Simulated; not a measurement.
Input and output for the cluster GeC6⁺ (the lowest doublet isomer of a short search).

```yaml
crystal:
  periodic: [false, false, false]
  atoms:
    - {symbol: Ge, position_ang: [0.982721, 2.415865, 0.093957]}
    - {symbol: C, position_ang: [-1.463807, 0.110729, 0.086234]}
    - {symbol: C, position_ang: [0.977625, 0.455503, -0.025050]}
    - {symbol: C, position_ang: [-1.008428, -1.140203, -0.014922]}
    - {symbol: C, position_ang: [0.044301, -1.915095, -0.119449]}
    - {symbol: C, position_ang: [-0.379736, 0.952097, 0.078811]}
    - {symbol: C, position_ang: [0.847326, -0.878896, -0.099581]}
basis:
  gaussian: {orbitals: def2-mTZVP}
total_charge: 1
magnetization: {spin_polarized: false, initial_magnetization: 3}
hamiltonian: {xc: {name: B97M-V}, pseudopotentials: {relativity: scalar}}
output: {forces: true}
```

```sh
$ dft run in.yaml --threads 4 --pin off --events-out ev --progress --plain --max-ram 4787MiB
```

It prints (some lines left out):

```
Functional definition: B97M-V
  name "B97M-V"
  cite "Mardirossian & Head-Gordon, J. Chem. Phys. 142, 074111 (2015) doi:10.1063/1.4907719"
  cite "Becke, J. Chem. Phys. 107, 8554 (1997) doi:10.1063/1.475007"
  cite "Vydrov & Van Voorhis, J. Chem. Phys. 133, 244103 (2010) doi:10.1063/1.3521275"
  # Of w^i u^j: cxij and so on, Table III.
  parameter cx00 = 1.000
  parameter cx01 = 1.308
  parameter cx02 = 1.901
  parameter cx10 = 0.416
  parameter cx11 = 3.070
  parameter css00 = 1.000
  parameter css02 = -1.855
  parameter css10 = -5.668
  parameter css32 = -20.497
  parameter css42 = -20.364
  parameter cos00 = 1.000
  parameter cos01 = 1.573
  parameter cos03 = -6.298
  parameter cos10 = 2.535
  parameter cos32 = -6.427
  parameter b = 6.0
  parameter c = 0.01
  gx(w, u) = cx00 + cx01*u + cx02*u^2 + (cx10 + cx11*u)*w
  gss(w, u) = css00 + css02*u^2 + css10*w + (css32*w^3 + css42*w^4)*u^2
  gos(w, u) = cos00 + cos01*u + cos03*u^3 + cos10*w + cos32*w^3*u^2
  exchange = spin_sum(e_x_unif_s*gx(b97_w, b97_u_x))
  correlation = spin_sum(e_c_pw_mod_same_spin*gss(b97_w, b97_u_same))
      + integral(e_c_pw_mod_opposite_spin*gos(b97_w_opposite, b97_u_opposite)) + vv10(b, c)
1447 factors; their error is unknown
[...]
mean field evaluation 2: about -62758.4913 eV, gradient 3.2e2 eV
mean field evaluation 4: about -63156.7790 eV, gradient 7.9e1 eV
mean field evaluation 8: about -63181.1173 eV, gradient 9.1e0 eV
mean field evaluation 16: about -63181.4587 eV, gradient 1.8e0 eV
mean field evaluation 32: about -63179.6641 eV, gradient 2.0e1 eV
mean field evaluation 64: about -63179.4637 eV, gradient 3.6e0 eV
mean field evaluation 96: about -63152.6012 eV, gradient 5.6e1 eV
mean field evaluation 128: about -63162.3122 eV, gradient 1.3e1 eV
mean field -63181.46671292 eV, -2321.8760757636 hartree, gradient 2.8e-5 eV, S^2 3.750000; 10 other end points of the search recorded, 0 dependent functions left out
the calculation of the forces begins
reference -63181.46676984 eV, -2321.8760778552 hartree; 35, 32 occupied and 115, 118 virtual orbitals, 1447 factors
Total energy: -63181.46676984 eV, -2321.8760778552 hartree
Relativity: scalar
Atom 0 at     0.982721     2.415865     0.093957 Å, force    -0.349987    -0.977803    -0.040326 eV/Å
Atom 1 at    -1.463807     0.110729     0.086234 Å, force     1.531303    -0.380144    -0.106302 eV/Å
Atom 2 at     0.977625     0.455503    -0.025050 Å, force    -0.020448    -0.322567    -0.019122 eV/Å
Atom 3 at    -1.008428    -1.140203    -0.014922 Å, force    -4.298063     1.227621     0.308184 eV/Å
Atom 4 at     0.044301    -1.915095    -0.119449 Å, force     1.369781    -2.556778    -0.230605 eV/Å
Atom 5 at    -0.379736     0.952097     0.078811 Å, force    -1.009856     1.865775     0.168655 eV/Å
Atom 6 at     0.847326    -0.878896    -0.099581 Å, force     2.777269     1.143895    -0.080484 eV/Å
Dipole moment:     0.102795     0.206684     0.006958 e Å
```

It took 34 s on 4 threads of Arm Neoverse V1 on a shared host.

With spin_polarized false and unpaired electrons the run is restricted open-shell.

The dipole of an ion depends on the origin.
